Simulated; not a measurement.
## Relative stability

Two isomers of CH$_{4}$AlBSi, closed shell, relaxed at PBE0-D4/def2-TZVP (vibrations not checked).

A:

```tsv
atom	x (Å)	y (Å)	z (Å)
B1	0.0133	1.6445	0.3654
Al2	0.7231	-0.4888	0.9155
C3	-0.3575	0.5782	-0.3815
Si4	-0.4970	-1.1656	-0.9457
H5	-1.8713	-1.7234	-0.8801
H6	0.0996	-1.4284	-2.2794
H7	1.6284	-0.4427	2.2002
H8	0.2952	2.6147	0.9670
```

B:

```
atom    x (Å)    y (Å)    z (Å)
 Si1   0.5148   1.4303   0.8551
 Al2   0.3331  -0.7414  -0.2568
  B3   0.3635  -2.4723  -1.0893
  C4  -0.9090  -1.9844  -1.2465
  H5   0.2244   2.5211  -0.1144
  H6  -0.4640   1.5104   1.9729
  H7   1.8848   1.6229   1.4001
  H8  -1.9475  -1.8866  -1.5210
```

Basis: def2-TZVPP; cores frozen in the correlated methods. B3LYP uses VWN-RPA correlation.

Which structure is lower at CCSD(T), and by how much? (To be estimated.)

By the calculation: A, by 0.988 eV (electronic energy, against the other). By their contacts, A is CH₄AlBSi ([BH]1[C]2[SiH2][AlH]12) and B is CH₄AlBSi ([SiH3][Al]1[B][CH]1).

All methods give the same order:

```csv
method,E(B) − E(A) (eV)
PBE-D4,1.067
r2SCAN-D4,1.157
PBE0-D4,1.133
B3LYP-D4,1.075
wB97M-V,1.143
HF,1.090
MP2,1.126
CCSD,1.016
CCSD(T),0.988
```

The T1 diagnostic stays at or below 0.018. The restricted Hartree–Fock reference is unstable towards an unrestricted one at one or more of these structures.

Labels in which every atom is bracketed show which atoms are joined, not bond orders.

Timing: 12 timed runs behind this (inputs of 8 atoms) needed 1.6 to 40 s of wall time each (median 2.8 s), on 2 threads of Arm Neoverse V2 or Intel Xeon Platinum 8488C. For example: PBE-D4/def2-TZVPP (2 runs), 1.6 to 2.3 s each; CCSD(T)/def2-TZVPP (2 runs), 28 to 40 s each. The times give a sense of scale, and aren't a controlled comparison. The hosts were shared with other jobs. The program was a development build.
